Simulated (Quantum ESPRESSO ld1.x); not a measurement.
Values are calculated unless marked as measured or tabulated.
The run below uses ld1.x (Quantum ESPRESSO 7.5).

```
 &input
    zed=101.0,
    iswitch=1,
    rel=0,
    dft='PBE',
    config='[Rn] 5f13 7s1',
    relpert=.true.,
    verbosity='high',
    prefix='ld1',
    max_out_wfc=37,
    file_charge='ld1.rho',
 /
```

Command: `OMP_NUM_THREADS=1 ld1.x < ld1.in > ld1.out`

It prints (banner and zero overlaps left out):

```
     Program LD1 v.7.5 starts

     --------------------------- All-electron run ----------------------------

     atomic number is101.00
     dft =PBE   lsd =0 sic =0 latt =0  beta=0.20 tr2=1.0E-14
     Exchange-correlation= PBE
                           (   1   4   3   4   0   0   0)
     mesh =2029 r(mesh) = 100.37162 a.u. xmin = -7.00 dx = 0.00800
     1 Ry =  13.60569312 eV, c = 137.03599908

     n l     nl                  e(Ry)          e(Ha)          e(eV)
     1 0     1S 1( 2.00)   -8962.975038722   -4481.487519361-121947.4878459
                  -E_vel      6838.4379      3419.2190     93041.6881
                  -E_Dar     -5471.1879     -2735.5939    -74439.3033
     2 0     2S 1( 2.00)   -1584.057193500    -792.028596750 -21552.1960640
                  -E_vel       997.9546       498.9773     13577.8634
                  -E_Dar      -619.2225      -309.6112     -8424.9509
     2 1     2P 1( 6.00)   -1537.497246215    -768.748623107 -20918.7157094
                  -E_vel       170.5494        85.2747      2320.4433
                  -E_Dar         1.4724         0.7362        20.0324
                  -E_S-O       -99.3539       -49.6769     -1351.7786
     3 0     3S 1( 2.00)    -411.256776729    -205.628388364  -5595.4334989
                  -E_vel       250.0668       125.0334      3402.3326
                  -E_Dar      -145.8065       -72.9033     -1983.7991
     3 1     3P 1( 6.00)    -387.995234042    -193.997617021  -5278.9440876
                  -E_vel        54.0157        27.0078       734.9208
                  -E_Dar         0.3480         0.1740         4.7342
                  -E_S-O       -22.9073       -11.4537      -311.6700
     4 0     4S 1( 2.00)    -108.579379479     -54.289689739  -1477.2977167
                  -E_vel        71.3328        35.6664       970.5327
                  -E_Dar       -40.6885       -20.3443      -553.5955
     4 1     4P 1( 6.00)     -97.475223684     -48.737611842  -1326.2179805
                  -E_vel        16.0495         8.0247       218.3641
                  -E_Dar         0.0940         0.0470         1.2787
                  -E_S-O        -6.1869        -3.0935       -84.1772
     3 2     3D 1(10.00)    -344.526574672    -172.263287336  -4687.5228477
                  -E_vel        16.7843         8.3921       228.3618
                  -E_Dar         0.2454         0.1227         3.3394
                  -E_S-O        -3.8981        -1.9490       -53.0360
     5 0     5S 1( 2.00)     -23.801557955     -11.900778977   -323.8366934
                  -E_vel        19.5629         9.7814       266.1665
                  -E_Dar       -11.0716        -5.5358      -150.6371
     5 1     5P 1( 6.00)     -19.245512702      -9.622756351   -261.8485398
                  -E_vel         4.2497         2.1248        57.8197
                  -E_Dar         0.0239         0.0119         0.3245
                  -E_S-O        -1.5869        -0.7934       -21.5906
     4 2     4D 1(10.00)     -76.671997108     -38.335998554  -1043.1756638
                  -E_vel         5.4494         2.7247        74.1427
                  -E_Dar         0.0611         0.0305         0.8308
                  -E_S-O        -0.9737        -0.4868       -13.2473
     6 0     6S 1( 2.00)      -3.363867685      -1.681933842    -45.7677514
                  -E_vel         3.3216         1.6608        45.1921
                  -E_Dar        -1.8755        -0.9378       -25.5178
     5 2     5D 1(10.00)     -11.137486972      -5.568743486   -151.5332299
                  -E_vel         1.2814         0.6407        17.4341
                  -E_Dar         0.0131         0.0065         0.1781
                  -E_S-O        -0.2124        -0.1062        -2.8903
     4 3     4F 1(14.00)     -47.551626746     -23.775813373   -646.9728410
                  -E_vel         1.6517         0.8259        22.4730
                  -E_Dar         0.0357         0.0178         0.4852
                  -E_S-O        -0.2179        -0.1090        -2.9648
     6 1     6P 1( 6.00)      -2.146974814      -1.073487407    -29.2110805
                  -E_vel         0.5795         0.2898         7.8851
                  -E_Dar         0.0032         0.0016         0.0437
                  -E_S-O        -0.2146        -0.1073        -2.9194
     5 3     5F 1(13.00)      -1.533523886      -0.766761943    -20.8646554
                  -E_vel         0.2352         0.1176         3.1995
                  -E_Dar         0.0042         0.0021         0.0578
                  -E_S-O        -0.0265        -0.0133        -0.3611
     7 0     7S 1( 1.00)      -0.582209969      -0.291104984     -7.9213702
                  -E_vel         0.3415         0.1708         4.6465
                  -E_Dar        -0.1928        -0.0964        -2.6227

     relativistic eigenvalues in first order perturbation theory

     n l j   nl                  e(Ry)          e(Ha)          e(eV)
     1 0 0.5 1S 1         -10330.225104465   -5165.112552233-140549.8726628
     2 0 0.5 2S 1          -1962.789278630    -981.394639315 -26705.1085901
     2 1 0.5 2P 1          -1908.226814335    -954.113407167 -25962.7484449
     2 1 1.5 2P 1          -1610.165140437    -805.082570219 -21907.4127781
     3 0 0.5 3S 1           -515.517070476    -257.758535238  -7013.9670606
     3 1 0.5 3P 1           -488.173514860    -244.086757430  -6641.9390340
     3 1 1.5 3P 1           -419.451553621    -209.725776810  -5706.9291185
     4 0 0.5 4S 1           -139.223696561     -69.611848281  -1894.2348909
     4 1 0.5 4P 1           -125.992482707     -62.996241354  -1714.2150555
     4 1 1.5 4P 1           -107.431760775     -53.715880387  -1461.6835688
     3 2 1.5 3D 1           -373.250519104    -186.625259552  -5078.3320209
     3 2 2.5 3D 1           -353.760145568    -176.880072784  -4813.1519797
     5 0 0.5 5S 1            -32.292818275     -16.146409137   -439.3661755
     5 1 0.5 5P 1            -26.692800070     -13.346400035   -363.1740464
     5 1 1.5 5P 1            -21.932156255     -10.966078128   -298.4021875
     4 2 1.5 4D 1            -85.103417743     -42.551708872  -1157.8909855
     4 2 2.5 4D 1            -80.235142335     -40.117571167  -1091.6547243
     6 0 0.5 6S 1             -4.809905765      -2.404952883    -65.4421018
     5 2 1.5 5D 1            -13.069264803      -6.534632402   -177.8164063
     5 2 2.5 5D 1            -12.007085857      -6.003542928   -163.3647255
     4 3 2.5 4F 1            -50.110666239     -25.055333120   -681.7903470
     4 3 3.5 4F 1            -48.585293854     -24.292646927   -661.0365985
     6 1 0.5 6P 1             -3.158880373      -1.579440187    -42.9787570
     6 1 1.5 6P 1             -2.515157222      -1.257578611    -34.2204573
     5 3 2.5 5F 1             -1.879075504      -0.939537752    -25.5661247
     5 3 3.5 5F 1             -1.693318231      -0.846659116    -23.0387682
     7 0 0.5 7S 1             -0.730958605      -0.365479302     -9.9451985

     final scf error:  1.9E-15 reached in  28 iterations

     Etot =  -64071.488064 Ry,  -32035.744032 Ha, -871737.004528 eV

     Ekin =   64059.714048 Ry,   32029.857024 Ha,  871576.810881 eV
     Encl = -152040.636299 Ry,  -76020.318150 Ha,-2068618.239714 eV
     Eh   =   24925.846733 Ry,   12462.923367 Ha,  339133.421483 eV
     Exc  =   -1016.412545 Ry,    -508.206273 Ha,  -13828.997179 eV
```

Run on one thread of a shared host, so times are rough (Intel(R) Xeon(R) Processor @ 2.60GHz): 0.55 s of CPU time, 0.92 s wall, 28 iterations on 2029 mesh points.
